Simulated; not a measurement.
Values are calculated unless marked as measured or tabulated.
Neutral neptunium, 93 electrons, occupied as [Rn] 5f4 6d1 7s2 (the NIST ground configuration). Level of theory: scalar-relativistic Kohn-Sham, PBE, spin-polarised, spherical densities, point nucleus; open shells are filled with parallel spins first (spin-orbit coupling, left out, can overturn this in heavy ions) (a radial shooting solver on a logarithmic mesh with Libxc functionals).

Unscreened Slater integrals over Kohn-Sham orbitals (eV). They are taken over the spin-up orbitals.

| integral | value |
|---|---|
| F0(6d,6d) | 7.8941 |
| F2(6d,6d) | 3.9988 |
| F4(6d,6d) | 2.6003 |
| F0(6d,7s) | 6.8257 |
| G2(6d,7s) | 2.7244 |
| F0(6d,5f) | 9.9954 |
| F2(6d,5f) | 3.1996 |
| F4(6d,5f) | 1.7053 |
| G1(6d,5f) | 2.0703 |
| G3(6d,5f) | 1.4700 |
| G5(6d,5f) | 1.0853 |
| F0(6d,6p) | 9.6679 |
| F2(6d,6p) | 4.2020 |
| G1(6d,6p) | 4.3287 |
| G3(6d,6p) | 2.6928 |
| F0(7s,7s) | 6.2394 |
| F0(7s,5f) | 7.8786 |
| G3(7s,5f) | 0.52602 |
| F0(7s,6p) | 7.7027 |
| G1(7s,6p) | 0.72171 |
| F0(5f,5f) | 17.903 |
| F2(5f,5f) | 8.7383 |
| F4(5f,5f) | 5.6434 |
| F6(5f,5f) | 4.1198 |
| F0(5f,6p) | 15.146 |
| F2(5f,6p) | 6.9439 |
| G2(5f,6p) | 4.9620 |
| G4(5f,6p) | 3.5952 |
| F0(6p,6p) | 13.806 |
| F2(6p,6p) | 7.5343 |

Derived for the open shells (J is the average intra-shell exchange parameter used in DFT+U). 5f: F4/F2 = 0.646, F6/F2 = 0.471, J = (286 F2 + 195 F4 + 250 F6)/6435 = 0.7194 eV. 6d: Racah B = F2/49 - 5 F4/441 = 0.05213 eV, C = 35 F4/441 = 0.2064 eV, C/B = 3.96, F4/F2 = 0.650, J = (F2 + F4)/14 = 0.4714 eV.

The run behind this took 0.47 s (wall time) on one thread (processor not recorded).
